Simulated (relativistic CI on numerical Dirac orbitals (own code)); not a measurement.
**Calculated levels, Fr L**

Method of calculation: Dirac-Coulomb-Breit CI, separate exchange-only KLI orbitals for each configuration, model QED, unscaled Slater integrals (own radial code, finite nucleus).

Configuration list (outside the closed core [Ar] 3d10): 4s2.4p6.4d2, 4s2.4p6.4d.4f, 4s2.4p5.4d3, 4s2.4p5.4d2.4f, 4s.4p6.4d3, 4s.4p6.4d2.4f, 4s2.4p6.4d.5s, 4s2.4p6.4f.5s, 4s2.4p6.4d.5p, 4s2.4p6.4d.5d, 4p6.4d3.4f, 4s2.4p5.4d2.5s, 4s2.4p6.4d.5f, 4s.4p6.4d.4f.5s, 4s2.4p6.4d.5g, 4s2.4p6.5s.5p, 4s2.4p5.4d2.5d, 4s.4p6.4d2.5s, 4s2.4p6.4d.6s, 4s2.4p6.4d.6d, 4s2.4p6.4f2, 4s2.4p5.4f3, 4s.4p6.4f3, 4p6.4d4, 4p5.4d5, 4p5.4d4.4f, 4s2.4p6.4f.5p, 4s2.4p5.4f2.5p, 4s.4p6.4f2.5p, 4s2.4p6.5s2, 4s2.4p5.4f.5s2, 4s.4p6.4f.5s2, 4s2.4p6.5p2, 4s2.4p5.4f.5p2, 4s.4p6.4f.5p2, 4p6.4d3.5s, 4p5.4d4.5s, 4p5.4d3.4f.5s, 4s.4p6.4d.5s2, 4s.4p5.4d.4f.5s2, 4p6.4d.4f.5s2. Double excitations out of closed p, d and f shells are left out; levels of such configurations are missing from the list, as are those of other unlisted configurations, and high levels can miss mixing partners. These lack a partner that the ground configuration has and come out too high: 4s2.4p5.4d2.5s, 4s2.4p5.4d2.5d, 4s.4p6.4d2.5s.

The lowest level is 4s2.4p6.4d2 3F_2, with 72 % of that term; Hund's rules for 4s2.4p6.4d2 give 3F with J = 2, in agreement.

| No. | Configuration | Term | J | E (eV) | % | Next component (%) | Lifetime (s) | jj configuration (%) |
| --- | --- | --- | --- | --- | --- | --- | --- | --- |
| 1 | 4s2.4p6.4d2 | 3F | 2 | 0.000 | 72 | 24 1D |  | 4d3/2^2 (99) |
| 2 | 4s2.4p6.4d2 | 3P | 0 | 11.465 | 69 | 31 1S | 1.34e-01 | 4d3/2^2 (98) |
| 3 | 4s2.4p6.4d2 | 3F | 3 | 42.912 | 99 | 1 4s2.4p5.4d2.4f 3F | 1.31e-06 | 4d3/2 4d5/2 (99) |
| 4 | 4s2.4p6.4d2 | 3P | 2 | 47.961 | 50 | 28 1D | 2.73e-06 | 4d3/2 4d5/2 (99) |
| 5 | 4s2.4p6.4d2 | 3P | 1 | 49.854 | 99 | 1 4s2.4p5.4d2.4f 3P | 2.40e-06 | 4d3/2 4d5/2 (99) |
| 6 | 4s2.4p6.4d2 | 1G | 4 | 49.943 | 72 | 28 3F | 6.72e-04 | 4d3/2 4d5/2 (98) |
| 7 | 4s2.4p6.4d2 | 3F | 4 | 89.943 | 72 | 28 1G | 9.86e-07 | 4d5/2^2 (98) |
| 8 | 4s2.4p6.4d2 | 1D | 2 | 93.951 | 47 | 46 3P | 9.34e-07 | 4d5/2^2 (99) |
| 9 | 4s2.4p6.4d2 | 1S | 0 | 106.518 | 69 | 31 3P | 6.30e-07 | 4d5/2^2 (99) |
| 10 | 4s2.4p5.4d3 | 3D° | 2 | 207.705 | 27 | 19 5F° | 9.78e-11 | 4p3/2^3 4d3/2^3 (97) |
| 11 | 4s2.4p5.4d3 | 5D° | 1 | 210.601 | 28 | 21 3P° | 6.93e-11 | 4p3/2^3 4d3/2^3 (93) |
| 12 | 4s2.4p5.4d3 | 5D° | 0 | 212.453 | 49 | 44 3P° | 2.84e-09 | 4p3/2^3 4d3/2^3 (97) |
| 13 | 4s2.4p5.4d3 | 3F° | 3 | 214.125 | 25 | 17 3G° | 2.28e-10 | 4p3/2^3 4d3/2^3 (97) |
| 14 | 4s2.4p5.4d3 | 5F° | 3 | 245.096 | 37 | 25 5D° | 1.41e-10 | 4p3/2^3 4d3/2^2 4d5/2 (97) |
| 15 | 4s2.4p5.4d3 | 5S° | 2 | 248.288 | 29 | 22 3P° | 9.18e-11 | 4p3/2^3 4d3/2^2 4d5/2 (96) |
| 16 | 4s2.4p5.4d3 | 5G° | 4 | 248.693 | 32 | 24 5F° | 2.25e-10 | 4p3/2^3 4d3/2^2 4d5/2 (97) |
| 17 | 4s2.4p5.4d3 | 5D° | 2 | 251.316 | 38 | 37 3F° | 6.57e-11 | 4p3/2^3 4d3/2^2 4d5/2 (96) |
| 18 | 4s2.4p5.4d3 | 5D° | 1 | 252.194 | 40 | 35 3D° | 6.70e-11 | 4p3/2^3 4d3/2^2 4d5/2 (98) |
| 19 | 4s2.4p5.4d3 | 3G° | 5 | 253.415 | 32 | 31 3H° | 1.04e-10 | 4p3/2^3 4d3/2^2 4d5/2 (96) |
| 20 | 4s2.4p5.4d3 | 3P° | 0 | 253.834 | 40 | 37 5D° | 1.07e-10 | 4p3/2^3 4d3/2^2 4d5/2 (95) |
| 21 | 4s2.4p5.4d3 | 3G° | 3 | 253.874 | 44 | 24 3F° | 8.83e-11 | 4p3/2^3 4d3/2^2 4d5/2 (96) |
| 22 | 4s2.4p5.4d3 | 3F° | 4 | 254.056 | 30 | 19 3H° | 1.30e-10 | 4p3/2^3 4d3/2^2 4d5/2 (97) |
| 23 | 4s2.4p5.4d3 | 3H° | 6 | 254.488 | 43 | 25 3I° | 8.88e-03 | 4p3/2^3 4d3/2^2 4d5/2 (99) |
| 24 | 4s2.4p5.4d3 | 3G° | 4 | 258.431 | 33 | 21 3F° | 2.82e-10 | 4p3/2^3 4d3/2^2 4d5/2 (98) |
| 25 | 4s2.4p5.4d3 | 3D° | 2 | 259.201 | 32 | 24 1D° | 1.43e-10 | 4p3/2^3 4d3/2^2 4d5/2 (97) |
| 26 | 4s2.4p5.4d3 | 3S° | 1 | 259.328 | 33 | 26 3P° | 4.77e-11 | 4p3/2^3 4d3/2^2 4d5/2 (97) |
| 27 | 4s2.4p5.4d3 | 3G° | 3 | 259.908 | 26 | 21 3F° | 9.71e-11 | 4p3/2^3 4d3/2^2 4d5/2 (96) |
| 28 | 4s2.4p5.4d3 | 3G° | 5 | 263.848 | 32 | 30 1H° | 3.24e-10 | 4p3/2^3 4d3/2^2 4d5/2 (98) |
| 29 | 4s2.4p5.4d3 | 3G° | 3 | 266.976 | 48 | 22 4s2.4p6.4d.4f 3G° | 3.15e-12 | 4p3/2^3 4d3/2^2 4d5/2 (66) |
| 30 | 4s2.4p5.4d3 | 3F° | 4 | 267.850 | 36 | 24 5D° | 9.17e-10 | 4p3/2^3 4d3/2^2 4d5/2 (95) |
| 31 | 4s2.4p5.4d3 | 3P° | 2 | 269.832 | 29 | 21 3D° | 1.53e-11 | 4p3/2^3 4d3/2^2 4d5/2 (94) |
| 32 | 4s2.4p5.4d3 | 3F° | 2 | 273.007 | 30 | 17 1D° | 2.26e-12 | 4p3/2^3 4d3/2^2 4d5/2 (67) |
| 33 | 4s2.4p5.4d3 | 3D° | 3 | 275.992 | 43 | 17 3F° | 1.30e-10 | 4p3/2^3 4d3/2^2 4d5/2 (94) |
| 34 | 4s2.4p5.4d3 | 3D° | 1 | 280.800 | 31 | 20 3P° | 1.03e-12 | 4p3/2^3 4d3/2^2 4d5/2 (87) |
| 35 | 4s2.4p5.4d3 | 3D° | 1 | 282.770 | 37 | 18 1P° | 1.35e-12 | 4p3/2^3 4d3/2^2 4d5/2 (66) |
| 36 | 4s2.4p5.4d3 | 5F° | 4 | 289.389 | 25 | 24 5D° | 3.57e-10 | 4p3/2^3 4d3/2 4d5/2^2 (94) |
| 37 | 4s2.4p6.4d.4f | 3H° | 4 | 290.384 | 74 | 18 1G° | 7.25e-10 | 4d3/2 4f5/2 (94) |
| 38 | 4s2.4p5.4d3 | 3D° | 2 | 291.870 | 28 | 20 5S° | 1.77e-10 | 4p3/2^3 4d3/2 4d5/2^2 (94) |
| 39 | 4s2.4p5.4d3 | 5G° | 5 | 292.384 | 40 | 23 5F° | 1.04e-10 | 4p3/2^3 4d3/2 4d5/2^2 (95) |
| 40 | 4s2.4p5.4d3 | 5G° | 6 | 295.243 | 50 | 25 3I° | 1.46e-06 | 4p3/2^3 4d3/2 4d5/2^2 (97) |
| 41 | 4s2.4p5.4d3 | 3G° | 4 | 295.642 | 28 | 22 4s2.4p6.4d.4f 3G° | 8.31e-11 | 4p3/2^3 4d3/2 4d5/2^2 (61) |
| 42 | 4s2.4p5.4d3 | 5D° | 3 | 295.778 | 20 | 12 3F° | 3.49e-11 | 4p3/2^3 4d3/2 4d5/2^2 (76) |
| 43 | 4s2.4p5.4d3 | 3D° | 2 | 296.556 | 32 | 14 3F° | 3.51e-11 | 4p3/2^3 4d3/2 4d5/2^2 (88) |
| 44 | 4s2.4p5.4d3 | 3P° | 1 | 298.492 | 62 | 18 5D° | 6.21e-11 | 4p3/2^3 4d3/2 4d5/2^2 (97) |
| 45 | 4s2.4p5.4d3 | 3G° | 5 | 298.716 | 38 | 31 3H° | 9.04e-11 | 4p3/2^3 4d3/2 4d5/2^2 (88) |

Energies count from the lowest computed level; ° marks odd parity; lifetimes are radiative, by E1, M1, E2, M2, E3 decay to levels of this space only. Filled j subshells are mostly left out of the jj labels.

The mean weight of the leading LS term, summed over parents, in these 45 levels is 43 %, and that of the leading jj configuration (from the same eigenvectors) 93 %, so jj coupling describes them better and the LS labels are nominal.

At this charge energies of transitions that change n are usually good to better than 1 %, and those within a shell (Δn = 0) to a few per cent.

LS names give the leading component of a level, which can be under half, so a name can repeat, a term be missing and a line seem to break the LS rules.

Timing: the calculation behind this took 16 s on one thread of Arm Neoverse V1. The host was shared, so the time is rough.
